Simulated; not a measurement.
The numbers below are computed, except where a source is named.
Species: Og32+. Configuration: [Hg] 5f(5/2: 5, 7/2: 1) (not the ground configuration).

Code: a radial shooting solver on a logarithmic mesh with Libxc functionals. Model: Dirac Kohn-Sham, BLYP, spin-unpolarised, spherical densities, finite nucleus; Fermi nuclear charge, rms radius 6.14 fm (estimated from 0.836 A^(1/3) + 0.57 fm).

Energy parts (hartree):
part                        energy
total                  -54405.7153
kinetic                 83374.2808
electron-nucleus      -153016.7722
Hartree                 15985.5279
exchange-correlation     -748.7518

Orbitals (lengths in bohr, moments of r in powers of bohr; r(max) is where P^2 peaks):
[
 {"orbital": "1s1/2", "occ.": "2", "eigenvalue (hartree)": "-8176.017", "r(max)": "0.004508"},
 {"orbital": "2s1/2", "occ.": "2", "eigenvalue (hartree)": "-1734.047", "r(max)": "0.03105"},
 {"orbital": "2p1/2", "occ.": "2", "eigenvalue (hartree)": "-1701.707", "r(max)": "0.01921"},
 {"orbital": "2p3/2", "occ.": "4", "eigenvalue (hartree)": "-1158.599", "r(max)": "0.03246"},
 {"orbital": "3s1/2", "occ.": "2", "eigenvalue (hartree)": "-495.0572", "r(max)": "0.09045"},
 {"orbital": "3p1/2", "occ.": "2", "eigenvalue (hartree)": "-476.9944", "r(max)": "0.08141"},
 {"orbital": "3p3/2", "occ.": "4", "eigenvalue (hartree)": "-344.3091", "r(max)": "0.1068"},
 {"orbital": "3d3/2", "occ.": "4", "eigenvalue (hartree)": "-313.8008", "r(max)": "0.08032"},
 {"orbital": "3d5/2", "occ.": "6", "eigenvalue (hartree)": "-292.8297", "r(max)": "0.08630"},
 {"orbital": "4s1/2", "occ.": "2", "eigenvalue (hartree)": "-168.4220", "r(max)": "0.2007"},
 {"orbital": "4p1/2", "occ.": "2", "eigenvalue (hartree)": "-159.0645", "r(max)": "0.1942"},
 {"orbital": "4p3/2", "occ.": "4", "eigenvalue (hartree)": "-120.3092", "r(max)": "0.2399"},
 {"orbital": "4d3/2", "occ.": "4", "eigenvalue (hartree)": "-105.2946", "r(max)": "0.2257"},
 {"orbital": "4d5/2", "occ.": "6", "eigenvalue (hartree)": "-99.41683", "r(max)": "0.2369"},
 {"orbital": "4f5/2", "occ.": "6", "eigenvalue (hartree)": "-79.89032", "r(max)": "0.1916"},
 {"orbital": "4f7/2", "occ.": "8", "eigenvalue (hartree)": "-78.11696", "r(max)": "0.1963"},
 {"orbital": "5s1/2", "occ.": "2", "eigenvalue (hartree)": "-68.67246", "r(max)": "0.3945"},
 {"orbital": "5p1/2", "occ.": "2", "eigenvalue (hartree)": "-64.24023", "r(max)": "0.3949"},
 {"orbital": "5p3/2", "occ.": "4", "eigenvalue (hartree)": "-52.03886", "r(max)": "0.4743"},
 {"orbital": "5d3/2", "occ.": "4", "eigenvalue (hartree)": "-45.32209", "r(max)": "0.4820"},
 {"orbital": "5d5/2", "occ.": "6", "eigenvalue (hartree)": "-43.55078", "r(max)": "0.5017"},
 {"orbital": "5f5/2", "occ.": "5", "eigenvalue (hartree)": "-35.30105", "r(max)": "0.5102"},
 {"orbital": "5f7/2", "occ.": "1", "eigenvalue (hartree)": "-34.82541", "r(max)": "0.5191"},
 {"orbital": "6s1/2", "occ.": "2", "eigenvalue (hartree)": "-35.36874", "r(max)": "0.7169"}
]

The highest occupied level is 5f7/2 at -947.65 eV. The electron density at the nucleus is 6.106e+07 e/bohr^3.

The calculation behind this took 0.13 s (wall time) on one thread (processor not recorded).
